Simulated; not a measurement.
Cf I, 98 electrons, occupied as [Xe] 4f14 5d10 5f10 6s1 6p6 7s2 7p1 (not the ground configuration). Method: scalar-relativistic Kohn-Sham, r2SCAN, spin-polarised, spherical densities, finite nucleus; open shells are filled with parallel spins first (spin-orbit coupling, left out, can overturn this in heavy ions); meta-GGA in the generalised Kohn-Sham scheme; Fermi nuclear charge, rms radius 5.84 fm (estimated from 0.836 A^(1/3) + 0.57 fm); computed with a radial shooting solver on a logarithmic mesh with Libxc functionals.

Normalised radial functions P(r) = r R(r), r in bohr:

r	6s down	6p up
0.001918	0.1158	0.0080
0.002269	0.1241	0.0104
0.002663	0.1313	0.0133
0.00315	0.1376	0.0172
0.003697	0.1418	0.0219
0.004373	0.1435	0.0281
0.005173	0.1413	0.0359
0.006071	0.1347	0.0450
0.007182	0.1218	0.0566
0.008496	0.1017	0.0706
0.00997	0.0749	0.0861
0.01179	0.0385	0.1044
0.01384	-0.0037	0.1232
0.01637	-0.0541	0.1433
0.01937	-0.1072	0.1614
0.02273	-0.1547	0.1741
0.02688	-0.1936	0.1786
0.03155	-0.2111	0.1700
0.03732	-0.1993	0.1428
0.04415	-0.1493	0.0936
0.05181	-0.0650	0.0262
0.06129	0.0524	-0.0605
0.0725	0.1762	-0.1498
0.08508	0.2670	-0.2173
0.1006	0.2946	-0.2443
0.1181	0.2294	-0.2078
0.1397	0.0643	-0.0973
0.1653	-0.1561	0.0672
0.1939	-0.3396	0.2276
0.2294	-0.4092	0.3323
0.2714	-0.2908	0.3103
0.3185	-0.0199	0.1540
0.3767	0.3218	-0.1075
0.4421	0.5522	-0.3558
0.523	0.5577	-0.4976
0.6186	0.2847	-0.4348
0.726	-0.1514	-0.1824
0.8588	-0.6260	0.2036
1.008	-0.9444	0.5701
1.192	-1.0587	0.8427
1.41	-0.9624	0.9418
1.655	-0.7500	0.8801
1.958	-0.4942	0.7045
2.316	-0.2765	0.4888
2.718	-0.1351	0.3023
3.215	-0.0532	0.1588
3.773	-0.0188	0.0767
4.463	-0.0052	0.0309
5.279	-0.0011	0.0104
6.195	-0.0002	0.0031
7.329	0.0000	0.0007
8.669	0.0000	0.0001
10.17	0.0000	0.0000
12.03	0.0000	0.0000
14.12	0.0000	0.0000
16.71	0.0000	0.0000

6s down (empty): eigenvalue -61.158 eV, 5 radial nodes at r = 0.0137, 0.0571, 0.147, 0.322, 0.689 bohr, <r> = 1.31 bohr, 90 % of the charge inside 1.86 bohr. 6p up: eigenvalue -31.786 eV, 4 radial nodes at r = 0.0546, 0.155, 0.353, 0.789 bohr, <r> = 1.60 bohr, 90 % of the charge inside 2.31 bohr.

The run behind this took 0.31 s of wall time on one thread of Arm Neoverse V2. The host was shared with other jobs.
